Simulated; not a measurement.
Reaction (ligand exchange at a Ge–O bond): `[CH3][Ge][OH]` + silanol → `[CH3][Ge][O][SiH3]` + H₂O

Isolated molecules relaxed with PBE0-D4/def2-TZVP; ΔE leaves out vibrations. CCSD(T)/CBS is the MP2 limit (def2-TZVPP, def2-QZVPP) plus CCSD(T) − MP2 in def2-TZVPP, frozen cores. This one scheme is used for every species. Functionals use def2-TZVPP. B3LYP here is the variant with VWN-RPA as its local correlation; programs differ in this. HSE06 is defined as in plane-wave codes. For Ge outer-core shells are correlated without core-valence functions, which leaves a few kJ/mol of doubt a bond. Scalar relativity is left out up to krypton. One conformer a species, not always the lowest.

`[CH3][Ge][OH]`:

Cartesian coordinates in Å:
```
C -0.641 -0.307 -0.503
Ge -0.374 0.175 1.422
O 1.337 0.692 1.298
H -0.454 0.568 -1.135
H -1.652 -0.669 -0.705
H 0.071 -1.088 -0.793
H 1.713 0.629 0.415
```

`O[SiH3]`:

```xyz
6

O    -0.238    1.160    0.490
Si    0.112   -0.252   -0.283
H    -0.542    1.111    1.396
H     1.198   -1.002    0.406
H     0.549    0.127   -1.645
H    -1.079   -1.144   -0.364
```

`[CH3][Ge][O][SiH3]`:

Z-matrix (Å, degrees):
```
C
Ge 1 1.983
H 1 1.095 2 108.9
H 1 1.092 2 112.7 3 -121.5
H 1 1.095 2 109.1 3 116.7
O 2 1.799 1 94.6 3 -59.5
Si 6 1.639 2 134.2 1 179.9
H 7 1.486 6 109.5 2 119.6
H 7 1.486 6 109.5 2 -120.9
H 7 1.491 6 111.1 2 -0.7
```

H₂O:

Z-matrix (Å, degrees):
```
O
H 1 0.960
H 1 0.960 2 105.1
```

```json
{"level": "LDA (SPW92)", "ΔE (kcal/mol)": "-1.6", "difference from CCSD(T)/CBS": "2.5"}
{"level": "PBE-D4", "ΔE (kcal/mol)": "-2.3", "difference from CCSD(T)/CBS": "1.8"}
{"level": "revPBE-D4", "ΔE (kcal/mol)": "-2.6", "difference from CCSD(T)/CBS": "1.5"}
{"level": "r2SCAN-D4", "ΔE (kcal/mol)": "-2.5", "difference from CCSD(T)/CBS": "1.6"}
{"level": "B97M-V", "ΔE (kcal/mol)": "-2.8", "difference from CCSD(T)/CBS": "1.3"}
{"level": "PBE0-D4", "ΔE (kcal/mol)": "-3.0", "difference from CCSD(T)/CBS": "1.1"}
{"level": "B3LYP-D4", "ΔE (kcal/mol)": "-3.4", "difference from CCSD(T)/CBS": "0.7"}
{"level": "r2SCANh-D4", "ΔE (kcal/mol)": "-2.7", "difference from CCSD(T)/CBS": "1.4"}
{"level": "r2SCAN0-D4", "ΔE (kcal/mol)": "-3.1", "difference from CCSD(T)/CBS": "1.0"}
{"level": "HSE06-D4", "ΔE (kcal/mol)": "-3.0", "difference from CCSD(T)/CBS": "1.1"}
{"level": "BHLYP-D4", "ΔE (kcal/mol)": "-4.3", "difference from CCSD(T)/CBS": "-0.2"}
{"level": "CAM-B3LYP-D4", "ΔE (kcal/mol)": "-3.0", "difference from CCSD(T)/CBS": "1.1"}
{"level": "ωB97M-V", "ΔE (kcal/mol)": "-2.7", "difference from CCSD(T)/CBS": "1.4"}
{"level": "B2PLYP", "ΔE (kcal/mol)": "-2.6", "difference from CCSD(T)/CBS": "1.5"}
{"level": "PBE-QIDH", "ΔE (kcal/mol)": "-3.2", "difference from CCSD(T)/CBS": "0.9"}
{"level": "PBE", "ΔE (kcal/mol)": "-1.3", "difference from CCSD(T)/CBS": "2.8"}
{"level": "revPBE", "ΔE (kcal/mol)": "-1.2", "difference from CCSD(T)/CBS": "2.9"}
{"level": "BLYP", "ΔE (kcal/mol)": "-1.2", "difference from CCSD(T)/CBS": "2.9"}
{"level": "r2SCAN", "ΔE (kcal/mol)": "-2.2", "difference from CCSD(T)/CBS": "1.9"}
{"level": "PBE0", "ΔE (kcal/mol)": "-2.2", "difference from CCSD(T)/CBS": "1.9"}
{"level": "B3LYP", "ΔE (kcal/mol)": "-1.9", "difference from CCSD(T)/CBS": "2.2"}
{"level": "r2SCANh", "ΔE (kcal/mol)": "-2.4", "difference from CCSD(T)/CBS": "1.7"}
{"level": "r2SCAN0", "ΔE (kcal/mol)": "-2.7", "difference from CCSD(T)/CBS": "1.4"}
{"level": "HSE06", "ΔE (kcal/mol)": "-2.2", "difference from CCSD(T)/CBS": "1.9"}
{"level": "BHLYP", "ΔE (kcal/mol)": "-2.7", "difference from CCSD(T)/CBS": "1.4"}
{"level": "CAM-B3LYP", "ΔE (kcal/mol)": "-2.0", "difference from CCSD(T)/CBS": "2.1"}
{"level": "RPA@PBE/def2-TZVPP", "ΔE (kcal/mol)": "-3.3", "difference from CCSD(T)/CBS": "0.8"}
{"level": "MP2/def2-SVP", "ΔE (kcal/mol)": "-4.1", "difference from CCSD(T)/CBS": "0.0"}
{"level": "CCSD/def2-SVP", "ΔE (kcal/mol)": "-4.1", "difference from CCSD(T)/CBS": "0.0"}
{"level": "CCSD(T)/def2-SVP", "ΔE (kcal/mol)": "-4.1", "difference from CCSD(T)/CBS": "0.0"}
{"level": "HF/def2-TZVPP", "ΔE (kcal/mol)": "-3.4", "difference from CCSD(T)/CBS": "0.7"}
{"level": "MP2/def2-TZVPP", "ΔE (kcal/mol)": "-3.8", "difference from CCSD(T)/CBS": "0.3"}
{"level": "SCS-MP2/def2-TZVPP", "ΔE (kcal/mol)": "-3.6", "difference from CCSD(T)/CBS": "0.5"}
{"level": "CCSD(T)/def2-TZVPP", "ΔE (kcal/mol)": "-3.6", "difference from CCSD(T)/CBS": "0.5"}
{"level": "HF/def2-QZVPP", "ΔE (kcal/mol)": "-3.7", "difference from CCSD(T)/CBS": "0.4"}
{"level": "MP2/def2-QZVPP", "ΔE (kcal/mol)": "-4.2", "difference from CCSD(T)/CBS": "-0.1"}
{"level": "SCS-MP2/def2-QZVPP", "ΔE (kcal/mol)": "-4.0", "difference from CCSD(T)/CBS": "0.1"}
{"level": "HF/CBS(def2)", "ΔE (kcal/mol)": "-3.8", "difference from CCSD(T)/CBS": "0.3"}
{"level": "MP2/CBS(def2)", "ΔE (kcal/mol)": "-4.3", "difference from CCSD(T)/CBS": "-0.2"}
{"level": "CCSD/CBS(def2)", "ΔE (kcal/mol)": "-4.1", "difference from CCSD(T)/CBS": "0.0"}
{"level": "CCSD(T)/CBS", "ΔE (kcal/mol)": "-4.1", "difference from CCSD(T)/CBS": "0"}
```

Largest T1 diagnostic among the species: 0.014.

From BLYP to BHLYP (50 % exact exchange), in def2-TZVPP and without D4, ΔE moves by −1.5 kcal/mol. The D4 term adds −1.5 kcal/mol with B3LYP and −0.9 kcal/mol with PBE0; it sums over pairs of atoms, weighted by their polarisabilities, and B3LYP, whose exchange is more repulsive, gets the larger term. Leaving LDA and LC-ωPBE aside and taking each functional with its dispersion term where it has one, the values spread over 2.1 kcal/mol, from BHLYP-D4 to PBE-D4.

CCSD(T)/CBS has its own doubt, a few kJ/mol and more with outer-core shells, so smaller differences from it don't rank the levels.

Wall-clock times of runs on species here (3 to 10 atoms): revPBE-D4/def2-TZVPP single point (4 runs), 0.2 to 3.6 s each; BHLYP-D4/def2-TZVPP single point (4 runs), 0.25 to 7 s each; CCSD(T)/def2-SVP single point (4 runs), 0.15 to 15 s each; r2SCAN0-D4/def2-TZVPP single point (4 runs), 0.4 to 10 s each; wB97M-V/def2-TZVPP single point (4 runs), 0.55 to 19 s each; PBE0-D4/def2-TZVP vibrational analysis (4 runs), 0.8 s to 7.9 min each. They ran on 2 threads (processor not recorded). The program was a development build.
